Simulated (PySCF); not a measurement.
A series of related molecules.

All values: PBE0/pcSseg-1 (PySCF) at GFN2-xTB geometries, gas phase, one conformer each.

Task: Rank by HOMO energy, highest first.
A. `C[C@@H](O)/C(CO)=N/[SiH3]`
B. `C[C@H](O)/C(=N\[SiH3])C1CC1`
C. `C#C/C(=N\[SiH3])[C@@H](C)O`
D. `C[C@@H](O)/C=N/[SiH3]`

Result: B (-6.67 eV), A (-7.23 eV), D (-7.46 eV), C (-7.64 eV).

Task: Rank by LUMO energy, lowest first.
A. `COC/C(=N\[SiH3])[C@H](C)O`
B. `CCC/C(=N/[SiH3])[C@H](C)O`
C. `C=CC/C(=N\[SiH3])[C@@H](C)O`
D. `C#C/C(=N\[SiH3])[C@@H](C)O`

Result: D (-1.84 eV), C (-0.95 eV), A (-0.77 eV), B (-0.59 eV).

Task: Rank by the highest IAO charge on any atom, lowest value first.
A. `C(/[C@@H](C)O)=N\[SiH3]`
B. `C=CC/C(=N\[SiH3])[C@@H](C)O`
C. `C[C@@H](O)/C(CO)=N/[SiH3]`

Result: C (+0.721 e), B (+0.740 e), A (+0.757 e).

All values together:

```csv
SMILES,change,formula,μ (D),HOMO (eV),LUMO (eV),lowest IAO charge (e),highest IAO charge (e),lowest Hirshfeld charge (e),highest Hirshfeld charge (e)
C[C@@H](O)/C=N/[SiH3],parent,C3H9NOSi,2.59,-7.46,-0.79,-0.560 (O),+0.757 (Si),-0.237 (O),+0.354 (Si)
C=CC/C(=N\[SiH3])[C@@H](C)O,H on C replaced by allyl,C6H13NOSi,2.96,-7.12,-0.95,-0.562 (N/O),+0.740 (Si),-0.240 (O),+0.338 (Si)
C[C@H](O)/C(=N\[SiH3])C1CC1,H on C replaced by cPr,C6H13NOSi,2.81,-6.67,-0.62,-0.586 (N),+0.731 (Si),-0.243 (N),+0.314 (Si)
COC/C(=N\[SiH3])[C@H](C)O,H on C replaced by CH2OCH3,C5H13NO2Si,4.34,-7.12,-0.77,-0.558 (N/O),+0.747 (Si),-0.236 (O),+0.319 (Si)
C#C/C(=N\[SiH3])[C@@H](C)O,H on C replaced by ethynyl,C5H9NOSi,3.11,-7.64,-1.84,-0.555 (O),+0.754 (Si),-0.234 (O),+0.350 (Si)
C[C@@H](O)/C(CO)=N/[SiH3],H on C replaced by CH2OH,C4H11NO2Si,1.90,-7.23,-1.04,-0.561 (N),+0.721 (Si),-0.236 (O),+0.343 (Si)
CCC/C(=N/[SiH3])[C@H](C)O,H on C replaced by nPr,C6H15NOSi,2.66,-6.59,-0.59,-0.558 (N),+0.722 (Si),-0.238 (N),+0.316 (Si)
```

Conformers: `[CH3:1][C@@H:2]([OH:3])/[CH:4]=[N:5]/[SiH3:6]` with C1–C2–O3–H 110°, C1–C2–C4–N5 -116°; `[CH2:1]=[CH:2][CH2:3]/[C:4](=[N:5]\[SiH3:6])[C@@H:7]([CH3:8])[OH:9]` with C1–C2–C3–C4 -112°, C2–C3–C4–N5 72°, C3–C4–C7–C8 70°, C4–C7–O9–H -19°; `[CH3:1][C@H:2]([OH:3])/[C:4](=[N:5]\[SiH3:6])[CH:7]1[CH2:8][CH2:9]1` with C1–C2–O3–H -179°, C1–C2–C4–N5 95°, C2–C4–C7–C8 -148°; `[CH3:1][O:2][CH2:3]/[C:4](=[N:5]\[SiH3:6])[C@H:7]([CH3:8])[OH:9]` with C1–O2–C3–C4 161°, O2–C3–C4–N5 -27°, C3–C4–C7–C8 -81°, C4–C7–O9–H 27°; `[CH:1]#[C:2]/[C:3](=[N:4]\[SiH3:5])[C@@H:6]([CH3:7])[OH:8]` with C2–C3–C6–C7 66°, C3–C6–O8–H -16°; `[CH3:1][C@@H:2]([OH:3])/[C:4]([CH2:5][OH:6])=[N:7]/[SiH3:8]` with C1–C2–O3–H 94°, C1–C2–C4–C5 71°, C2–C4–C5–O6 -108°, C4–C5–O6–H -56°; `[CH3:1][CH2:2][CH2:3]/[C:4](=[N:5]/[SiH3:6])[C@H:7]([CH3:8])[OH:9]` with C1–C2–C3–C4 -69°, C2–C3–C4–N5 93°, C3–C4–C7–C8 -91°, C4–C7–O9–H -56°.

Task: Give the shifts from the parent, `C[C@@H](O)/C=N/[SiH3]`.

Result: 
```
                     SMILES  change in μ (D)  change in HOMO (eV)  change in LUMO (eV)
C=CC/C(=N\[SiH3])[C@@H](C)O            +0.37                +0.34                -0.16
C[C@H](O)/C(=N\[SiH3])C1CC1            +0.22                +0.79                +0.17
  COC/C(=N\[SiH3])[C@H](C)O            +1.75                +0.34                +0.02
 C#C/C(=N\[SiH3])[C@@H](C)O            +0.52                -0.18                -1.05
  C[C@@H](O)/C(CO)=N/[SiH3]            -0.69                +0.23                -0.25
  CCC/C(=N/[SiH3])[C@H](C)O            +0.07                +0.87                +0.20
```

Timing: 7 timed runs behind this (PBE0/pcSseg-1 NMR shielding; inputs of 15 to 24 atoms) took 42 s to 2.1 min of wall time each (median 66 s), on one thread of Arm Neoverse N1 or Arm Neoverse V2. The hosts were shared with other jobs, which can slow a run.
